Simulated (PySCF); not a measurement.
## Simulated characterisation data

[PySCF 2.14.0 with density-fitted response routines: PBE0/pcSseg-1 with gauge-including orbitals; coordinates at the GFN2-xTB level; non-relativistic Hamiltonian; a single conformation; in vacuum; one averaged value for each set of equivalent atoms]

Scale: 1H (31.72 ppm) and 13C (186.93 ppm) vs TMS (reference shieldings calculated alike). Splittings of carbon signals by F and P are missing where no couplings were computed. Where no couplings were computed, multiplicities follow the n + 1 count of equivalent neighbours, and m marks all less simple cases (inequivalent or close neighbours, rings, F or P nearby). Shifts are as computed. Against solution values, carbons near 30 ppm lie about +3 ppm off and those near 130 ppm about +5 ppm; carbons on Cl a further +6 ppm. Of 1211 compounds with measured shifts, 218 miss one by over three times the rms of a fit or turn the order of signals round; such compounds aren't used in these exercises. Carbons bonded to Cl come out too deshielded.

Compound 1 (C₄H₆F₂O). 1H NMR (400 MHz, computed): δ 3.91 (s, 3H), 2.03 (m, 3H). 13C{1H} NMR (computed): δ 162.2, 135.5, 55.0, 14.9. Structure: `CO/C(F)=C(\C)F`.

Compound 2 (C₈H₇Cl). 1H NMR (400 MHz, computed): δ 8.03 (s, 1H), 7.53 (m, 1H), 7.43 (m, 1H), 7.16 (d, 1H), 6.79 (m, 1H), 6.32 (m, 1H), 5.71 (m, 1H). 13C{1H} NMR (computed): δ 146.6 (C), 143.7 (CH), 143.4 (C), 135.4 (CH), 134.2 (CH), 133.7 (CH), 128.5 (CH), 120.4 (CH2). Structure: 3-chlorostyrene (C=Cc1cccc(Cl)c1).

Compound 3 (C₈H₁₄O₂). 1H NMR (400 MHz, computed): δ 6.51 (m, 1H), 5.41 (m, 1H), 5.32 (m, 1H), 3.12 (d, 2H), 1.55 (s, 9H). 13C{1H} NMR (computed): δ 177.5 (C), 142.0 (CH), 122.7 (CH2), 81.0 (C), 45.0 (CH2), 28.9 (CH3). Structure: `C=CCC(=O)OC(C)(C)C`.

Time and hardware: 3 timed runs behind this (PBE0/pcSseg-1 NMR shielding; inputs of 13 to 24 atoms) needed 11 to 42 s of wall time each, on one thread of Arm Neoverse V2 (where recorded). Some hosts were shared with other jobs, which can slow a run.
